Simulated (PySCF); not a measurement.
Task: Write Cartesian coordinates for `O=C1[O][Ag-2]([F])([F])[O]C1=O` ([Ag(ox)F2]2-) [radical] as optimised with PBE0-D3(BJ)/def2-SVP. (Charge -2 and doublet state.)

Result: 
```
atom  x, y, z in Å
Ag1   -1.103   -1.121    0.005
O2     1.048   -0.849    0.017
C3     1.461    0.363    0.006
O4     2.641    0.708    0.010
C5     0.340    1.467   -0.014
O6     0.665    2.652   -0.025
O7    -0.867    1.036   -0.019
F8    -3.142   -1.097    0.031
F9    -1.043   -3.159   -0.011
```

Any rigid rotation of these coordinates is as good. Atoms count from 1 in this order. C3 (carbon bonded to C and 2 O) is planar (angles 125.1°, 119.1° and 115.8°, sum 360.0°, 0.00 Å off the plane of its three neighbours). The C–O distances run from 1.229 Å (C3–O4) to 1.281 Å (O2–C3), a spread of 0.052 Å. The 9 heavy atoms lie in one plane (0.015 Å rms). Ag1 (silver bonded to 2 F and 2 O) is square planar (angles from 76.6° to 172.1°).

Bonds between heavy atoms (Å): Ag1–O2 2.168, Ag1–O7 2.170, Ag1–F8 2.039, Ag1–F9 2.039, O2–C3 1.281, C3–O4 1.229, C3–C5 1.574, C5–O6 1.229, C5–O7 1.281.

Level of theory: PySCF 2.14.0, PBE0-D3(BJ)/def2-SVP geometry optimisation, gas phase, def2 core potentials past Kr.

PBE0-D3(BJ)/def2-SVP frequencies: not computed here. ⟨S²⟩ = 0.754 (exact for a doublet: 0.75). Whether so highly charged an anion holds all its electrons in the gas phase wasn't checked; a finite basis holds them in any case. No counter-ion or solvent screens the charge of this multiply charged ion. Torsions: Ag1–O2–C3–O4 180°, O2–C3–C5–O6 180°, C3–C5–O7–Ag1 0°.

Caution for open-shell metal species: one SCF solution and one stationary point were followed, and a lower state or a bent or distorted shape isn't ruled out.

The PBE0-D3(BJ)/def2-SVP geometry optimisation behind this (9 atoms in its input) needed 91 s on one thread (processor not recorded).
